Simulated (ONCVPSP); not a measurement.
# Building the ONCV potential for chromium (PBE, scalar-relativistic).

The input file (ONCVPSP 4.0.1):

```
# ATOM AND REFERENCE CONFIGURATION
# atsym  z   nc   nv     iexc    psfile
  Cr 24.00    4    2        4      upf
#
#   n    l    f
    1    0    2.00
    2    0    2.00
    2    1    6.00
    3    0    2.00
    3    1    6.00
    3    2    5.00
#
# PSEUDOPOTENTIAL AND OPTIMIZATION
# lmax
    2
#
#   l,   rc,      ep,       ncon, nbas, qcut
    0    1.60    0.03    5    8    3.40
    1    1.00    0.00    4    7    8.90
    2    2.10    0.00    3    7    6.70
#
# LOCAL POTENTIAL
# lloc, lpopt,  rc(5),   dvloc0
    4    4    0.90    4.00
#
# VANDERBILT-KLEINMAN-BYLANDER PROJECTORs
# l, nproj, debl
    0    1    3.60
    1    3    3.50
    2    2    3.80
#
# MODEL CORE CHARGE
# icmod, fcfact, rcfact
    2    0.25    0.65
#
# LOG DERIVATIVE ANALYSIS
# epsh1, epsh2, depsh
   -3.00    5.00    0.02
#
# OUTPUT GRID
# rlmax, drl
    6.00    0.01
#
# TEST CONFIGURATIONS
# ncnf
    4
# nvcnf
#   n    l    f
    3
    3    1    6.00
    3    2    5.00
    4    0    1.00
#
    2
    3    1    6.00
    3    2    4.00
#
    2
    3    1    6.00
    3    2    3.00
#
    3
    3    1    5.00
    3    2    5.00
    4    0    1.00
#
```

Command:

```bash
oncvpsp.x < Cr.dat > Cr.out
```

Output (shortened: citation, most of the input echo, consistency checks and plot data are left out):

```
ONCVPSP  (Optimized Norm-Conservinng Vanderbilt PSeudopotential)
scalar-relativistic version 4.0.1

#   n    l    f        energy (Ha)
    1    0    2.00    -2.1638041E+02
    2    0    2.00    -2.4766300E+01
    2    1    6.00    -2.0855274E+01
    3    0    2.00    -2.9761028E+00
    3    1    6.00    -1.9284217E+00
    3    2    5.00    -3.6288425E-01

Reference configufation results
  iterations    30
  all-electron total energy (Ha)   -1.05027432D+03

Begin loop to  construct optimized pseudo wave functions
and semi-local pseudopoentials for all angular momenta

   Wellstate for l =  0  n =  5
     eigenvalue =   0.0300
     asymptotic potential =   0.5300
     half-point radius =  8.3208

Calculating optimized projector #   1

 for l=   0

    Fraction of norm inside rc  0.034846
    Optimizing pswf for qcut=   3.39 a_B^-1,  ecut=   5.75 Ha

optimize: ERROR ps0norm > uunorm, code will stop
```

The run stopped because the continuity conditions at rc already need more norm inside rc than the all-electron wave has, so norm conservation cannot be met.

The run took about 0.28 s on one core of a shared server CPU.
